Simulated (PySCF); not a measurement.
## Bonding in `CB(C)N1BNBNB1`

Compound: C2H11B4N3.
Atom-mapped SMILES: `[CH3:1][B:2]([CH3:3])[N:4]1[BH:5][NH:6][BH:7][NH:8][BH:9]1` (hydrogens: H10, H11, H12 on C1; H13, H14, H15 on C3; H16 on B5; H17 on N6; H18 on B7; H19 on N8; H20 on B9)

Geometry (PBE0-D3(BJ)/def2-SVP, Å), atoms numbered from 1 in this order:
```
atom  x, y, z in Å
C1    -2.282   -1.064   -0.491
B2    -1.310    0.170   -0.338
C3    -1.938    1.615   -0.451
N4     0.118   -0.015   -0.101
B5     0.749   -1.298   -0.332
N6     2.146   -1.446   -0.100
B7     2.971   -0.387    0.377
N8     2.327    0.862    0.613
B9     0.940    1.077    0.377
H10   -1.978   -1.969    0.052
H11   -3.311   -0.797   -0.203
H12   -2.329   -1.337   -1.562
H13   -2.859    1.605   -1.055
H14   -2.243    1.936    0.563
H15   -1.261    2.390   -0.834
H16    0.123   -2.244   -0.742
H17    2.566   -2.347   -0.286
H18    4.155   -0.540    0.572
H19    2.877    1.638    0.957
H20    0.472    2.165    0.605
```

Bond orders from the PBE0/pcSseg-1 density (PySCF). Isolated species at its PBE0-D3(BJ)/def2-SVP geometry, gas phase.

(1) Where do the orders between heavy atoms depart from those drawn in the SMILES?

(2) Set the Mayer orders of the bonds beside their lengths.

## Answers

(1) The largest departure is 0.192, at B5–N6 (drawn single, 1.192) and N8–B9 (drawn single, 1.192). Drawn single, order above 1.12: B5–N6 (1.192), N6–B7 (1.152), B7–N8 (1.152) and N8–B9 (1.192).

(2) 
```tsv
bond	drawn as	length (Å)	Mayer order
C1–B2	single	1.579	1.052
B2–C3	single	1.579	1.052
B2–N4	single	1.460	1.051
N4–B5	single	1.448	1.072
B5–N6	single	1.423	1.192
N6–B7	single	1.425	1.152
B7–N8	single	1.425	1.152
N8–B9	single	1.423	1.192
B9–N4	single	1.448	1.072
C1–H10	single	1.099	0.954
C1–H11	single	1.101	0.960
C1–H12	single	1.106	0.926
C3–H13	single	1.101	0.960
C3–H14	single	1.106	0.926
C3–H15	single	1.099	0.954
B5–H16	single	1.206	0.964
N6–H17	single	1.011	0.914
B7–H18	single	1.209	0.948
N8–H19	single	1.011	0.914
B9–H20	single	1.206	0.964
```

By pair of heavy elements: B–C: all 2 within 0.02 of one another (1.052 to 1.052). B–N: lowest B2–N4 (1.051, 1.460 Å), highest B5–N6 and N8–B9 (1.192, 1.423 Å). Bonds named together lie within 0.004.

Sum the orders of all bonds at each heavy atom with more than one neighbour and set the sums beside the valence in the SMILES.

C1 3.892 (drawn 4), B2 3.155 (drawn 3), C3 3.892 (drawn 4), N4 3.195 (drawn 3), B5 3.228 (drawn 3), N6 3.258 (drawn 3), B7 3.252 (drawn 3), N8 3.258 (drawn 3), B9 3.228 (drawn 3). Orders between atoms that aren't bonded are not in these sums.

For a closed shell the Mayer order of atoms A and B is Σ (PS)μν (PS)νμ over the basis functions μ on A and ν on B, with P the density and S the overlap matrix.

Time and hardware: the PBE0/pcSseg-1 NMR shielding run behind this (20 atoms in its input) took 1.9 min on one thread of Intel Xeon at 2.5 GHz, with a peak memory of 0.92 GiB. The host was shared with other jobs, which can slow a run.
